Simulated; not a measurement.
`[BH2][GeH2][O][SiH2]F` + `CC(F)[SiH3]` → `F[SiH2]C(F)[SiH3]` + `[BH2][GeH2][O]C`  (redistribution)

Computed with an electronic-structure code on PBE0-D4/def2-TZVP structures; ΔE is electronic, products minus reactants. CCSD(T)/CBS adds triple-zeta CCSD(T) − MP2 to the extrapolated MP2 energy (def2 sets, frozen cores). Functionals use def2-TZVPP. For Ge outer-core shells are correlated without core-valence functions, which leaves a few kJ/mol of doubt a bond. Scalar relativity is left out up to krypton. One conformer a species, not always the lowest.

CCSD(T)/CBS gives +2.14 eV.

(1) Another level gave +2.13 eV. Which?
A. PBE/def2-TZVPP
B. HF/def2-TZVPP
C. CCSD(T)/def2-TZVPP
D. PBE0-D4/def2-TZVPP

Largest T1 diagnostic among the species: 0.012.

Answers

(1) C. CCSD(T)/def2-TZVPP 2.13, PBE0-D4 2.02, HF/def2-TZVPP 2.28, PBE 1.92 eV.

In def2-TZVPP, CCSD(T) changes the Hartree–Fock value by −0.15 eV (the triples alone add −0.03 eV) and MP2 changes it by −0.08 eV. From PBE to PBE0 (25 % exact exchange), in def2-TZVPP and without D4, ΔE moves by +0.11 eV.

CCSD(T)/CBS has its own doubt, a few kJ/mol and more with outer-core shells, so smaller differences from it don't rank the levels.

Wall times of runs on species here (11 atoms): PBE0-D4/def2-TZVPP single point (4 runs), 3.3 to 6.5 s each; CCSD(T)/def2-TZVPP single point (4 runs), 2.8 to 7.9 min each. They ran on 2 to 4 threads of Arm Neoverse V1. The hosts were shared, so the times are rough. The program was a development build.
